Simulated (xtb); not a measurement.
C₃H₁₂AlN, charge +1, doublet, geometry from GFN2-xTB (such geometries of metal compounds can be far from the true shape) (a state made from the parent by changing its charge; the spin is typed, not shown lowest); GFN-FF (xtb 6.7.1).

The xtb input:
```
$ xtb mol.xyz --gfnff --chrg 1 --uhf 1 --json

# file mol.xyz
17

Al     0.71248007     1.09016912     0.91644691
H      2.25969373     0.82567923     0.69263644
H      0.18420506     2.47416830     0.33101373
H      0.20126794     0.75331462     2.37901565
C      0.26072494     0.00591586    -1.57664093
N     -0.16411570    -0.30628281    -0.21346564
C     -1.59599639    -0.05935777    -0.05550945
C      0.19271918    -1.67193856     0.16349166
H     -0.30176675    -0.56899093    -2.31660251
H      1.32460460    -0.21096976    -1.69326515
H      0.10069949     1.07303420    -1.77269646
H     -1.90952416    -0.32466659     0.95631666
H     -2.18661000    -0.63525319    -0.77243197
H     -1.80159568     1.00615841    -0.21422831
H     -0.30454576    -2.40619877    -0.47498717
H      1.27265874    -1.80702686     0.07768064
H     -0.09720463    -1.85518484     1.19995045
```

What the program printed (banner, timings and long lists left out):

```
   ID    Z sym.   atoms
    1   13 Al     1
    2    1 H      2-4, 9-17
    3    6 C      5, 7, 8
    4    7 N      6

           -------------------------------------------------
          |                Calculation Setup                |
           -------------------------------------------------

          ==================== Thresholds ====================
          CN  :   150.00000
          rep :   500.00000
          disp:  2500.00000
          HB1 :   250.00000
          HB2 :   450.00000

          Pauling EN used:
          Z : 1  EN :  2.20
          Z : 6  EN :  2.55
          Z : 7  EN :  3.04
          Z :13  EN :  1.61
          electric field strengths (au): 0.000

           -------------------------------------------------
          |           Force Field Initialization            |
           -------------------------------------------------

          distances ...
          ----------------------------------------
          generating topology and atomic info file ...
          pair mat ...
          computing topology distances matrix with Floyd-Warshall algo ...
          making topology EEQ charges ...
          #fragments for EEQ constrain: 1
          ----------------------------------------
          generating topology and atomic info file ...
          pair mat ...
          computing topology distances matrix with Floyd-Warshall algo ...
          making topology EEQ charges ...
          #fragments for EEQ constrain: 1
          rings ...
          # BATM   180
          # H in HB   12

  atom   neighbors  erfCN metchar sp-hybrid imet pi  qest     coordinates
    1  Al      4    3.63   0.28         3    1    0   0.131    1.346392    2.060121    1.731834
    2  H       1    0.95   0.01         0    0    0   0.071    4.270202    1.560308    1.308893
    3  H       1    0.95   0.01         0    0    0   0.071    0.348097    4.675500    0.625525
    4  H       1    0.95   0.01         0    0    0   0.071    0.380341    1.423558    4.495688
    5  C       4    3.59   0.00         3    0    0  -0.069    0.492699    0.011179   -2.979420
    6  N       4    3.48   0.00         3    0    0  -0.067   -0.310134   -0.578791   -0.403392
    7  C       4    3.59   0.00         3    0    0  -0.069   -3.015996   -0.112170   -0.104898
    8  C       4    3.53   0.00         3    0    0  -0.069    0.364186   -3.159506    0.308954
    9  H       1    0.97   0.00         0    0    0   0.103   -0.570257   -1.075237   -4.377744
[...]
           -------------------------------------------------
          |                   G F N - F F                   |
          |          A general generic force-field          |
          |                  Version 1.0.3                  |
           -------------------------------------------------
          Number of HB bonds (bound hydrogen)     0
          Number of HB bonds (unbound hydrogen)   0
          Number of XB bonds                      0

         :::::::::::::::::::::::::::::::::::::::::::::::::::::
         ::                     SUMMARY                     ::
         :::::::::::::::::::::::::::::::::::::::::::::::::::::
         :: total energy              -0.746983796500 Eh    ::
         :: gradient norm              0.043950329303 Eh/a0 ::
         ::.................................................::
         :: bond energy               -2.169666117878 Eh    ::
         :: angle energy               0.002855238199 Eh    ::
         :: torsion energy             0.000230123088 Eh    ::
         :: repulsion energy           0.104958952626 Eh    ::
         :: electrostat energy         1.323389819245 Eh    ::
         :: dispersion energy         -0.008281988081 Eh    ::
         :: HB energy                  0.000000000000 Eh    ::
         :: XB energy                  0.000000000000 Eh    ::
         :: bonded atm energy         -0.000469823698 Eh    ::
         :: external energy            0.000000000000 Eh    ::
         :: add. restraining           0.000000000000 Eh    ::
         :: total charge               1.000000000000 e     ::
         :::::::::::::::::::::::::::::::::::::::::::::::::::::

           -------------------------------------------------
          |                Property Printout                |
           -------------------------------------------------

molecular dipole:
                 x           y           z       tot (Debye)
 q only:       -0.003      -0.016      -0.004       0.044

           -------------------------------------------------
          | TOTAL ENERGY               -0.746983796500 Eh   |
          | GRADIENT NORM               0.043950329303 Eh/α |
           -------------------------------------------------
########################################################################
[WARNING] Runtime exception occurred
-1- gfnff_setup: Could not read topology file.
########################################################################

normal termination of xtb
```
